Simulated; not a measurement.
Stretching the Si1–H2 bond in H4Si2 (SMILES [SiH][SiH3]) (multiplicity 1 held, fragments rigid). Energies count from the point at 1.524 Å.
Geometry at that point (charge 0, multiplicity 1):
```xyz
6

Si    -0.00339     1.03724     0.82595
H     -0.44387     1.86151    -0.37737
Si     0.02919    -0.89104    -0.59790
H      0.97945    -0.66055    -1.72119
H     -1.32622    -1.10029    -1.17841
H      0.42941    -2.14745     0.08431
```

R- and RO- levels are restricted; in cc, def2 and unpolarised 6-31G sets they are followed outwards from rest. U- levels take the lowest unrestricted solution at each point, which mixes spins at long bonds. Active spaces are followed from a long bond inwards. Levels need not reach the same state.

Cores are frozen in the correlated methods.

Run with Gaussian orbitals.

Problem. One of these levels gives 3.621 eV for the energy at R = 4.876 Å. Which?
A) CASSCF(2,2)/cc-pV(D+d)Z
B) R-CCSD/cc-pV(D+d)Z
C) U-CCSD/cc-pV(D+d)Z

Solution. B, R-CCSD/cc-pV(D+d)Z. The others give 3.188 (U-CCSD/cc-pV(D+d)Z), 2.940 (CASSCF(2,2)/cc-pV(D+d)Z). At this distance the bond is broken and R-CCSD, built on one closed-shell determinant, ends too high: its 3.621 eV reflects a failure of the method and is not the bond's true energy.

Doubts at one or more of the structures used: a restricted determinant that unrestricted orbitals would lower (R-CCSD/cc-pV(D+d)Z); other coupled-cluster roots lie near (R-CCSD/cc-pV(D+d)Z); T1 above 0.05 (R-CCSD/cc-pV(D+d)Z, U-CCSD/cc-pV(D+d)Z); a spin-contaminated determinant (U-CCSD/cc-pV(D+d)Z).
